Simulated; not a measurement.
Input (r2SCAN0/def2-TZVPD):

Input:
```yaml
crystal:
  periodic: [false, false, false]
  atoms:
    - {symbol: C, position_ang: [-1.56289751, 0.07488891, -0.02921117]}
    - {symbol: C, position_ang: [-0.35967586, -0.44105238, -0.71570794]}
    - {symbol: C, position_ang: [0.95593966, -0.09731581, -0.06182134]}
    - {symbol: O, position_ang: [1.07916202, 0.54670366, 0.94593619]}
    - {symbol: H, position_ang: [-1.46340044, 0.65405543, 0.87601448]}
    - {symbol: H, position_ang: [-2.54601833, -0.12457396, -0.42903952]}
    - {symbol: H, position_ang: [-0.29230953, -0.09028344, -1.75903592]}
    - {symbol: H, position_ang: [-0.37919533, -1.53842485, -0.82296003]}
    - {symbol: H, position_ang: [1.84742969, -0.49352672, -0.59202579]}
basis:
  gaussian:
    orbitals: def2-TZVPD
hamiltonian:
  xc: {name: r2SCAN0}
magnetization: {spin_polarized: true, initial_magnetization: 1}
output: {forces: true}
```

Output:

```
Functional definition: r2SCAN0
integrals: 0.08 GiB planned
961 factors; their error is unknown
mean field: 1.17 GiB planned
mean field evaluation 1: about -5230.1653 eV, gradient 3.7e1 eV
mean field evaluation 2: about -5226.9092 eV, gradient 4.8e1 eV
mean field evaluation 4: about -5235.9509 eV, gradient 2.5e0 eV
mean field evaluation 8: about -5235.9862 eV, gradient 8.1e-2 eV
mean field evaluation 16: about -5235.9748 eV, gradient 1.3e-3 eV
mean field -5235.97475264 eV, -192.4185230883 hartree, gradient 2.3e-5 eV, S^2 0.757535; 0 other end points of the search recorded, 0 dependent functions left out
the calculation of the forces begins
reference -5235.97476668 eV, -192.4185236044 hartree; 16, 15 occupied and 180, 181 virtual orbitals, 961 factors
Total energy: -5235.97476668 eV, -192.4185236044 hartree
Atom 0 at    -1.562898     0.074889    -0.029211 Å, force     0.064268    -0.006141    -0.003535 eV/Å
Atom 1 at    -0.359676    -0.441052    -0.715708 Å, force     0.088966     0.021887     0.042118 eV/Å
Atom 2 at     0.955940    -0.097316    -0.061821 Å, force    -0.092370     0.257734     0.390149 eV/Å
Atom 3 at     1.079162     0.546704     0.945936 Å, force    -0.109075    -0.390338    -0.613991 eV/Å
Atom 4 at    -1.463400     0.654055     0.876014 Å, force     0.013727    -0.056542    -0.086198 eV/Å
Atom 5 at    -2.546018    -0.124574    -0.429040 Å, force     0.108852     0.012908     0.030073 eV/Å
Atom 6 at    -0.292310    -0.090283    -1.759036 Å, force     0.007295    -0.036054     0.142193 eV/Å
Atom 7 at    -0.379195    -1.538425    -0.822960 Å, force     0.018060     0.143384     0.026205 eV/Å
Atom 8 at     1.847430    -0.493527    -0.592026 Å, force    -0.099724     0.053161     0.072986 eV/Å
Dipole moment:    -0.152489    -0.310406    -0.494363 e Å
```

It need not be the lowest isomer of its formula.
